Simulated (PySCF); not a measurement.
C7H5CoO2, neutral, multiplicity 1.

```xyz
15

Co     0.0934     0.0554     0.1085
C     -0.3954    -1.6294    -0.9874
C      0.0055    -0.6130    -1.8860
C     -0.8549     0.4999    -1.6609
C     -1.8485     0.1346    -0.6910
C     -1.5552    -1.1735    -0.2625
H      0.0747    -2.6053    -0.8734
H      0.8442    -0.6513    -2.5779
H     -0.7969     1.4601    -2.1722
H     -2.6542     0.7712    -0.3307
H     -2.0958    -1.7438     0.4909
O      1.0848     2.6919     0.6793
C      0.6946     1.6358     0.4636
O      1.4571    -1.1699     2.3228
C      0.9159    -0.6717     1.4438
```
Charge 0, spin multiplicity 1.

The structure is a stationary point at PBE0-D3(BJ)/def2-SVP. The spin state was assumed, not searched. The isomer is the one that the SMILES or the coordinates give; other isomers of the formula were not compared.

The numbers are results of KT2/pcSseg-1 run with PySCF, not measurements. Non-relativistic, no solvent.

Computed absolute GIAO shielding of each atom: isotropic value and principal components (ppm):
```json
[
 {"atom": "Co1", "σ(iso)": "-1728.9", "σ11": "-2622.2", "σ22": "-1624.6", "σ33": "-939.8", "span": "1682.3"},
 {"atom": "C2", "σ(iso)": "102.0", "σ11": "52.0", "σ22": "89.9", "σ33": "164.1", "span": "112.0"},
 {"atom": "C3", "σ(iso)": "101.3", "σ11": "44.6", "σ22": "93.5", "σ33": "166.0", "span": "121.4"},
 {"atom": "C4", "σ(iso)": "102.1", "σ11": "55.3", "σ22": "88.3", "σ33": "162.6", "span": "107.4"},
 {"atom": "C5", "σ(iso)": "101.2", "σ11": "45.5", "σ22": "91.8", "σ33": "166.4", "span": "120.9"},
 {"atom": "C6", "σ(iso)": "101.5", "σ11": "47.6", "σ22": "90.8", "σ33": "166.0", "span": "118.4"},
 {"atom": "H7", "σ(iso)": "26.6", "σ11": "22.7", "σ22": "23.9", "σ33": "33.4", "span": "10.7"},
 {"atom": "H8", "σ(iso)": "26.0", "σ11": "22.3", "σ22": "23.0", "σ33": "32.8", "span": "10.5"},
 {"atom": "H9", "σ(iso)": "26.8", "σ11": "23.1", "σ22": "23.9", "σ33": "33.5", "span": "10.4"},
 {"atom": "H10", "σ(iso)": "26.1", "σ11": "22.2", "σ22": "23.3", "σ33": "32.9", "span": "10.7"},
 {"atom": "H11", "σ(iso)": "26.4", "σ11": "22.3", "σ22": "23.7", "σ33": "33.1", "span": "10.8"},
 {"atom": "O12", "σ(iso)": "-70.2", "σ11": "-335.7", "σ22": "-246.2", "σ33": "371.3", "span": "707.0"},
 {"atom": "C13", "σ(iso)": "-19.8", "σ11": "-160.5", "σ22": "-160.0", "σ33": "260.9", "span": "421.4"},
 {"atom": "O14", "σ(iso)": "-68.8", "σ11": "-337.0", "σ22": "-243.9", "σ33": "374.4", "span": "711.4"},
 {"atom": "C15", "σ(iso)": "-19.4", "σ11": "-160.3", "σ22": "-159.7", "σ33": "261.8", "span": "422.1"}
]
```
